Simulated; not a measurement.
**Molecular dynamics of ClH5SSn**

Input file:

```yaml
crystal:
  periodic: [false, false, false]
  atoms:
    - { symbol: Sn, position_ang: [-0.254619, 0.087127, -0.235891] }
    - { symbol: Cl, position_ang: [-0.138781, -0.365844, 2.596138] }
    - { symbol: H, position_ang: [1.406938, 0.066672, 0.122712] }
    - { symbol: H, position_ang: [-0.579622, 1.559624, -1.035561] }
    - { symbol: H, position_ang: [-0.681742, -1.317881, -1.097766] }
    - { symbol: S, position_ang: [-2.665809, 0.229648, 0.942757] }
    - { symbol: H, position_ang: [-2.967314, -1.064348, 0.749181] }
    - { symbol: H, position_ang: [-1.618753, -0.067799, 2.10613] }
basis:
  gaussian: { orbitals: def2-SVP }
hamiltonian:
  xc: { name: BHLYP }
md:
  timestep: 0.5
  n_steps: 200
  ensemble: nve
  temperature: 100.0
  initial_velocities: maxwell_boltzmann
  seed: 7644
```

Run as:

```bash
$ dft run input.yaml --threads 2 --pin off --max-ram 3072MiB --backend cpu --events-out ev --progress --plain --runs-dir out
```

It starts at the highest image of a converged band. Of that band: A vibrational analysis at the climbing image gives 2 clearly imaginary modes (903i, 134i cm⁻¹): a point of higher order, so a lower path passes nearby.

Output, in part (one step line in 7, the closing report, with atoms numbered from 0):

```
md step     0: t =     0.00 fs  T =   100.0 K  F+E_penalty+E_count = -29260.50384115 eV  E_kin = 0.077556 eV  conserved = -29260.42628515 eV  (23 SCF iters)
md step     7: t =     3.50 fs  T =    74.5 K  F+E_penalty+E_count = -29260.48393773 eV  E_kin = 0.057816 eV  conserved = -29260.42612217 eV  (23 SCF iters)
md step    14: t =     7.00 fs  T =    68.2 K  F+E_penalty+E_count = -29260.47904700 eV  E_kin = 0.052869 eV  conserved = -29260.42617784 eV  (27 SCF iters)
md step    21: t =    10.50 fs  T =    83.6 K  F+E_penalty+E_count = -29260.49095142 eV  E_kin = 0.064808 eV  conserved = -29260.42614350 eV  (28 SCF iters)
md step    28: t =    14.00 fs  T =   136.0 K  F+E_penalty+E_count = -29260.53164888 eV  E_kin = 0.105502 eV  conserved = -29260.42614724 eV  (27 SCF iters)
md step    35: t =    17.50 fs  T =   205.8 K  F+E_penalty+E_count = -29260.58587554 eV  E_kin = 0.159604 eV  conserved = -29260.42627177 eV  (25 SCF iters)
md step    42: t =    21.00 fs  T =   239.4 K  F+E_penalty+E_count = -29260.61182089 eV  E_kin = 0.185703 eV  conserved = -29260.42611792 eV  (26 SCF iters)
md step    49: t =    24.50 fs  T =   295.2 K  F+E_penalty+E_count = -29260.65518427 eV  E_kin = 0.228936 eV  conserved = -29260.42624802 eV  (25 SCF iters)
md step    56: t =    28.00 fs  T =   337.7 K  F+E_penalty+E_count = -29260.68804457 eV  E_kin = 0.261912 eV  conserved = -29260.42613248 eV  (22 SCF iters)
md step    63: t =    31.50 fs  T =   416.8 K  F+E_penalty+E_count = -29260.74942716 eV  E_kin = 0.323291 eV  conserved = -29260.42613639 eV  (23 SCF iters)
md step    70: t =    35.00 fs  T =   534.2 K  F+E_penalty+E_count = -29260.84054686 eV  E_kin = 0.414336 eV  conserved = -29260.42621047 eV  (27 SCF iters)
md step    77: t =    38.50 fs  T =   666.0 K  F+E_penalty+E_count = -29260.94258659 eV  E_kin = 0.516502 eV  conserved = -29260.42608412 eV  (22 SCF iters)
md step    84: t =    42.00 fs  T =   850.2 K  F+E_penalty+E_count = -29261.08569852 eV  E_kin = 0.659418 eV  conserved = -29260.42628015 eV  (27 SCF iters)
md step    91: t =    45.50 fs  T =  1010.9 K  F+E_penalty+E_count = -29261.21012252 eV  E_kin = 0.783991 eV  conserved = -29260.42613121 eV  (22 SCF iters)
md step    98: t =    49.00 fs  T =  1193.7 K  F+E_penalty+E_count = -29261.35204208 eV  E_kin = 0.925798 eV  conserved = -29260.42624430 eV  (27 SCF iters)
md step   105: t =    52.50 fs  T =  1354.0 K  F+E_penalty+E_count = -29261.47637595 eV  E_kin = 1.050128 eV  conserved = -29260.42624840 eV  (27 SCF iters)
md step   112: t =    56.00 fs  T =  1486.1 K  F+E_penalty+E_count = -29261.57873688 eV  E_kin = 1.152532 eV  conserved = -29260.42620472 eV  (27 SCF iters)
md step   119: t =    59.50 fs  T =  1583.6 K  F+E_penalty+E_count = -29261.65459538 eV  E_kin = 1.228204 eV  conserved = -29260.42639141 eV  (26 SCF iters)
md step   126: t =    63.00 fs  T =  1565.3 K  F+E_penalty+E_count = -29261.64018907 eV  E_kin = 1.213958 eV  conserved = -29260.42623074 eV  (27 SCF iters)
md step   133: t =    66.50 fs  T =  1483.5 K  F+E_penalty+E_count = -29261.57687176 eV  E_kin = 1.150523 eV  conserved = -29260.42634870 eV  (26 SCF iters)
md step   140: t =    70.00 fs  T =  1327.8 K  F+E_penalty+E_count = -29261.45597101 eV  E_kin = 1.029790 eV  conserved = -29260.42618128 eV  (27 SCF iters)
md step   147: t =    73.50 fs  T =  1214.2 K  F+E_penalty+E_count = -29261.36776496 eV  E_kin = 0.941655 eV  conserved = -29260.42611016 eV  (26 SCF iters)
md step   154: t =    77.00 fs  T =  1215.9 K  F+E_penalty+E_count = -29261.36913533 eV  E_kin = 0.942966 eV  conserved = -29260.42616940 eV  (25 SCF iters)
md step   161: t =    80.50 fs  T =  1331.2 K  F+E_penalty+E_count = -29261.45851851 eV  E_kin = 1.032434 eV  conserved = -29260.42608454 eV  (22 SCF iters)
md step   168: t =    84.00 fs  T =  1541.6 K  F+E_penalty+E_count = -29261.62197621 eV  E_kin = 1.195630 eV  conserved = -29260.42634589 eV  (26 SCF iters)
md step   175: t =    87.50 fs  T =  1701.0 K  F+E_penalty+E_count = -29261.74549943 eV  E_kin = 1.319262 eV  conserved = -29260.42623721 eV  (24 SCF iters)
md step   182: t =    91.00 fs  T =  1811.5 K  F+E_penalty+E_count = -29261.83126886 eV  E_kin = 1.404955 eV  conserved = -29260.42631406 eV  (26 SCF iters)
md step   189: t =    94.50 fs  T =  1833.9 K  F+E_penalty+E_count = -29261.84856495 eV  E_kin = 1.422276 eV  conserved = -29260.42628898 eV  (27 SCF iters)
md step   196: t =    98.00 fs  T =  1789.2 K  F+E_penalty+E_count = -29261.81382236 eV  E_kin = 1.387639 eV  conserved = -29260.42618369 eV  (27 SCF iters)
md step   200: t =   100.00 fs  T =  1753.6 K  F+E_penalty+E_count = -29261.78628372 eV  E_kin = 1.360027 eV  conserved = -29260.42625657 eV  (22 SCF iters)
Total energy: -29261.78647426 eV, -1075.3508185777 hartree
Atom 0 at    -0.013023     0.052087    -0.157501 Å, force     0.186968    -0.268084     0.819581 eV/Å
Atom 1 at     0.258488    -0.344499     2.271217 Å, force    -0.219673     0.217246    -1.283633 eV/Å
Atom 2 at     1.411475    -0.476640    -0.917926 Å, force     0.158491    -0.003392     0.136447 eV/Å
Atom 3 at    -0.225570     1.718904    -0.386362 Å, force    -0.066790     0.018365     0.139477 eV/Å
Atom 4 at    -1.295266    -0.908383    -0.701383 Å, force    -0.070445    -0.009052     0.118813 eV/Å
Atom 5 at    -3.893290     0.327963     1.009109 Å, force     0.092353     0.535885    -0.050568 eV/Å
Atom 6 at    -4.598499    -0.790870     0.937521 Å, force    -0.183337    -0.415765    -0.026410 eV/Å
Atom 7 at    -3.115532    -0.117784     1.997669 Å, force     0.102434    -0.075203     0.146293 eV/Å
Dipole moment:    -0.145301    -0.113111    -0.473214 e Å
```

The run went to its last step. The conserved energy stayed within 0.029 meV per atom of its start (net change 0.0035 meV per atom), so the integration is sound. The kinetic energy rose, since the run started high on the potential surface and went downhill. It ends in pieces (ClH3Sn + H2S), so much of that is their flight and rotation, not heat. A run of 0.1 ps of so small a system gives no equilibrium averages. The orbitals stay closed-shell, which can raise the energy where a bond breaks towards radicals; this wasn't checked here.

Between its relaxed ends the band would form Sn1–S6, Cl2–H8 and break Sn1–Cl2, S6–H8. These pairs go: Sn1–S6 2.69 → 4.06 Å, Cl2–H8 1.59 → 3.39 Å, Sn1–Cl2 2.87 → 2.48 Å, S6–H8 1.59 → 1.33 Å. In the last frame they stand as before the step (other bonds may differ from the relaxed reactants and products). It ends as ClH3Sn + H2S. Pairs count as bonded within 1.25 times the sum of covalent radii (0.12 Å more for H–H).

Last frame:

```xyz
8
Properties=species:S:1:pos:R:3
Sn -0.013 0.052 -0.158
Cl 0.259 -0.344 2.271
H 1.411 -0.477 -0.918
H -0.226 1.719 -0.386
H -1.295 -0.908 -0.701
S -3.893 0.328 1.009
H -4.598 -0.791 0.938
H -3.115 -0.118 1.998
```

Run time: 7.9 min on 2 threads of Arm Neoverse V1, with other jobs on the host, peak memory 0.19 GiB.
